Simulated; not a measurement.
`BNC` + `[F][GeH2][GaH2]` → `[BH2][GaH2]` + `C[NH][GeH2][F]`  (redistribution)

Computed with an electronic-structure code on PBE0-D4/def2-TZVP structures; ΔE is electronic, products minus reactants. CCSD(T)/CBS adds triple-zeta CCSD(T) − MP2 to the extrapolated MP2 energy (def2 sets, frozen cores). DFT in def2-TZVPP. For Ga, Ge outer-core shells are correlated without core-valence functions, which leaves a few kJ/mol of doubt a bond. Scalar relativity is left out up to krypton. Each species was taken in one conformer, which may not be the lowest.

```tsv
level	ΔE (eV)
r2SCAN	1.92
HF/def2-SVP	1.83
MP2/def2-TZVPP	1.83
CCSD(T)/def2-TZVPP	1.82
```

(1) What does CCSD(T)/CBS give? (Best estimate.)

(2) What do rigid-rotor, harmonic-oscillator terms from PBE0-D4/def2-TZVP frequencies (298.15 K, 1 bar) make of the CCSD(T)/CBS value? (Estimate.)

Largest T1 diagnostic among the species: 0.014.

## Answers

(1) The calculation gave: +1.81 eV. The listed levels differ from it by 0.11, 0.02, 0.02, 0.01 eV.

(2) Computed: ΔZPE = -0.08 eV, ΔH = +1.73 eV, ΔS = -5 J/(mol·K), ΔG = +1.75 eV.

From BLYP to BHLYP (50 % exact exchange), in def2-TZVPP and without D4, ΔE moves by −0.07 eV. Leaving LDA and LC-ωPBE aside and taking each functional with its dispersion term where it has one, the values, not all of them listed here, spread over 0.15 eV, from ωB97X-V to PBE-D4. LDA lies +0.07 eV from PBE without D4.

CCSD(T)/CBS has its own doubt, a few kJ/mol and more with outer-core shells, so smaller differences from it don't rank the levels.

Wall times of runs on species here (6 to 10 atoms): LC-wPBE/def2-TZVPP single point (3 runs), 0.85 to 2.2 s each; PBE0-D4/def2-TZVP vibrational analysis (4 runs), 28 s to 1.9 min each. They ran on 2 to 4 threads of various AMD EPYC and Arm Neoverse processors. The hosts were shared, and the program was a development build.
